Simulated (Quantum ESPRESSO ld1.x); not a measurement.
Question: All-electron atom: the polonium ion Po+ in [Xe] 4f14 5d10 6p5 (not the ground configuration). All-electron calculation, scalar-relativistic Kohn-Sham, LDA (Slater exchange, Perdew-Zunger correlation), spin-polarised, spherical densities, point nucleus; open shells are filled with parallel spins first. Program: ld1.x of Quantum ESPRESSO 7.5. Some entries of the table are withheld. Estimate them.

orbital,occ.,eigenvalue (hartree),<1/r> (bohr^-1),r(max) (bohr)
1s up,1,-3426.16,105.3,0.009478
1s down,1,-3426.16,105.3,0.009478
2s up,1,-618.769,24.74,0.05526
2s down,1,-618.769,24.74,0.05526
2p up,3,-527.935,21.53,0.04623
2p down,3,-527.935,21.53,0.04623
3s up,1,-150.501,9.161,0.1559
3s down,1,-150.501,9.161,0.1559
3p up,3,-124.654,8.237,0.1566
3p down,3,-124.653,8.237,0.1566
3d up,5,-99.0938,7.717,0.1275
3d down,5,-99.0934,7.717,0.1275
4s up,1,-35.3159,3.960,0.3496
4s down,1,-35.3152,3.960,0.3496
4p up,3,-26.8493,3.545,0.3698
4p down,3,-26.8485,3.545,0.3698
4d up,5,-17.3061,3.192,0.3749
4d down,5,-17.3052,3.192,0.3749
4f up,7,-6.82233,2.814,0.3341
4f down,7,-6.82135,2.815,0.3341
5s up,1,-6.76959,1.698,0.7520
5s down,1,-6.76754,1.698,0.7520
5p up,3,-4.34766,1.458,(1)
5p down,3,-4.34527,1.459,(2)
5d up,5,-1.65848,1.125,0.9964
5d down,5,-1.65323,1.127,0.9959
6p up,3,-0.54673,0.5022,2.179
6p down,2,-0.52775,0.5004,2.179

Answer: 
(1) 5p up r(max) (bohr): 0.8385
(2) 5p down r(max) (bohr): 0.8385

Cost: the calculation behind this took 2 s (wall time) on one thread (processor not recorded).
